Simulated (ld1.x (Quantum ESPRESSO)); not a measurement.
**Building the TM potential for Rb (PBE, scalar-relativistic).**

```
Element                 : rubidium
Generator               : ld1.x (Quantum ESPRESSO) 7.5
Type                    : norm-conserving Troullier–Martins (Kleinman–Bylander form)
Functional              : PBE
Relativity              : scalar-relativistic
Frozen core             : [Ar] 3d10
Valence charge          : 9
Reference configuration : 4s2 4p6 5s1 5p0
Partial waves           : 4s (bound): rc 2.40 bohr; 4p (bound): rc 2.70 bohr; 4d channel at 0.25 Ry: rc 2.95 bohr
Local potential         : all-electron potential smoothed inside 2.35 bohr (lloc = -1)
Core correction         : a·sin(br)/r model core, default radius (core density twice the valence density)
```

Occupied shells without a wave of their own: 5s. They enter only through the test configuration that unscreens the potential, and ld1.x also counts them in the model core charge.

All-electron outer shells of the reference configuration (PBE, scalar-relativistic, ld1.x):

```
shell  level (eV)  outermost node (bohr)  outermost maximum (bohr)
   3p     -224.88                   0.19                      0.44
   3d     -103.96                      –                      0.39
   4s      -31.89                   0.62                      1.25
   4p      -15.96                   0.64                      1.42
   5s       -2.23                   1.79                      4.38
   5p       -0.75                   2.21                      6.21
```

(1) Estimate the cutoffs (Ry, on a coarse ladder) from which the occupation-weighted sum of valence levels, in a spherical-Bessel basis at the reference potential, stays within 10 and 1 mRy of its value at 400 Ry.

(2) What does a ghost test show?

(3) Tests: 4s2 4p6 5s0 5p0; 4s2 4p6 5s0.5 5p0; 4s2 4p6 5s0 5p1; 4s2 4p5 5s1 5p0; 4s1 4p6 5s1 5p0. Which has the largest error in its energy relative to the reference configuration, and how large is it?

Answers

(1) 15 Ry and 30 Ry.

(2) No extra level below or beside the all-electron valence levels (s, p, d, f tested).

(3) 4s1 4p6 5s1 5p0, with -112 meV (all-electron minus pseudo) on +37.73 eV.

ld1.x takes every shell without a wave as core, so the model core holds the 5s electrons as well and exchange and correlation see them twice. This cancels in the reference configuration, but the file is broken for other ones, and its errors say nothing about a proper core correction.

Time and hardware: the run behind this took 1.9 s (wall time) on one thread (processor not recorded).
